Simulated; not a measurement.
The numbers below are computed, except where a source is named.
Tl+, configuration [Hg] (the NIST ground configuration). Code: a radial shooting solver on a logarithmic mesh with Libxc functionals. Model: scalar-relativistic Kohn-Sham, LDA (Slater exchange, Perdew-Zunger correlation), spin-unpolarised, spherical densities, finite nucleus; Fermi nuclear charge, rms radius 5.4759 fm.

Local quantities along the radius. ELF = 1/(1 + alpha^2) is the electron localisation function; alpha = (tau - tau_W)/tau_unif compares the Pauli kinetic energy density with that of the uniform gas. tau is taken from the large components.

```
   r/bohr * ELF (the largest magnitude, 0.999, reaches the edge; | marks zero)
 0.001763 |                                                      *
 0.002371 |                                                      *
 0.003213 |                                                      *
  0.00432 |                                                      *
 0.005808 |                                                      *
 0.007871 |                                                     *
  0.01058 |                                                  *
  0.01434 |                                      *
  0.01928 |                      *
  0.02592 |                  *
  0.03513 |                               *
  0.04724 |                                        *
  0.06402 |                                 *
  0.08607 |                  *
   0.1157 |                            *
   0.1568 |                                      *
   0.2109 |                     *
   0.2858 |                     *
   0.3842 |                                      *
   0.5166 |                             *
   0.7001 |                 *
   0.9412 |                                *
    1.276 |                                *
    1.715 |                       *
    2.306 |                   *
    3.125 |                  *
    4.201 |           *
    5.694 |  *
    7.656 *
```

On this mesh the ELF has minima near r = 0.022, 0.086, 0.25, 0.70 bohr, which separate the shells, and maxima near 0.047 (0.74), 0.16 (0.71), 0.38 (0.71), 1.1 (0.66).

Timing: the calculation behind this took 0.15 s of wall time on one thread of Intel Xeon Platinum 8488C. The host was shared with other jobs, which can slow a run.
